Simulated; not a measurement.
`C[CH2][Al]([OH])[Cl]` + HBr → `[OH][Al]([Cl])[Br]` + `CC` at 500 K and 1 bar (ligand exchange at the Al–C bond).

Computed with an electronic-structure code on PBE0-D4/def2-TZVP structures; ΔE is electronic, products minus reactants. CCSD(T)/CBS is the MP2 limit (def2-TZVPP, def2-QZVPP) plus CCSD(T) − MP2 in def2-TZVPP, frozen cores. This one scheme is used for every species. For Br outer-core shells are correlated without core-valence functions, which leaves a few kJ/mol of doubt a bond. Scalar relativity is left out up to krypton. One conformer a species, not always the lowest.

| species | CCSD(T)/CBS energy (Eh) | H − E (kJ/mol) | S (J/(mol·K)) |
| --- | --- | --- | --- |
| `C[CH2][Al]([OH])[Cl]` | -856.82954 | 260.6 | 442.7 |
| HBr | -2573.91920 | 30.5 | 213.7 |
| `[OH][Al]([Cl])[Br]` | -3351.09145 | 78.7 | 379.4 |
| `CC` | -79.71954 | 220.5 | 259.9 |

H − E and S are ideal-gas, rigid-rotor, harmonic terms from PBE0-D4/def2-TZVP, for one conformer and one mirror image of each species. 1 Eh = 2625.50 kJ/mol, R = 8.31446 J/(mol·K).

**Question.** By hand: ΔE, ΔH, ΔS and ΔG.

**Answer.** ΔE = (-3351.09145) + (-79.71954) − (-856.82954) − (-2573.91920) = -0.06225 Eh = -163.4 kJ/mol. Δ(H − E) = 78.7 + 220.5 − 260.6 − 30.5 = 8.1, so ΔH = -155.3 kJ/mol. ΔS = 379.4 + 259.9 − 442.7 − 213.7 = -17.1 J/(mol·K). ΔG = -155.3 − 500 × (-17.1)/1000 = -146.8 kJ/mol.

**Question.** By hand: the equilibrium constant, and the temperature at which ΔG would vanish if ΔH and ΔS stayed fixed.

**Answer.** log₁₀ K = −ΔG/(RT ln 10) = 15.3. ΔG = 0 at ΔH/ΔS = 9082 K, far beyond where these terms or the molecules hold.

ΔH outweighs TΔS. A doubt of 5 kJ/mol in ΔE shifts log₁₀ K by 0.5 here. Other conformers and mirror images would add mixing entropy, several J/(mol·K) or more a flexible species. Modes under 60 cm⁻¹, often nearly free rotors, make the harmonic entropy too high. These are equilibria of isolated gas molecules and say nothing of rates. Largest T1 diagnostic: 0.010 (customary marks: 0.02 for closed shells, 0.045 for open ones).

Wall-clock times of runs on species here (2 to 11 atoms): PBE0-D4/def2-TZVPP single point (4 runs), 0.5 to 6 s each on 2 to 4 threads; MP2/def2-QZVPP single point (2 runs), 20 to 28 s each on 2 to 4 threads; PBE0-D4/def2-TZVP relaxation (4 runs), 2.5 to 62 s each on 2 to 4 threads; CCSD(T)/def2-TZVPP single point (4 runs), 0.89 s to 2.5 min each on 2 to 4 threads; PBE0-D4/def2-TZVP vibrational analysis (4 runs), 3.5 s to 2.7 min each on 2 to 4 threads; CCSD(T)/def2-QZVPP single point (2 runs), 6.5 s to 4.8 min each on 2 threads. They ran on AMD EPYC 7R13 or Arm Neoverse V2 (where recorded). Some hosts were shared with other jobs. The program was a development build.
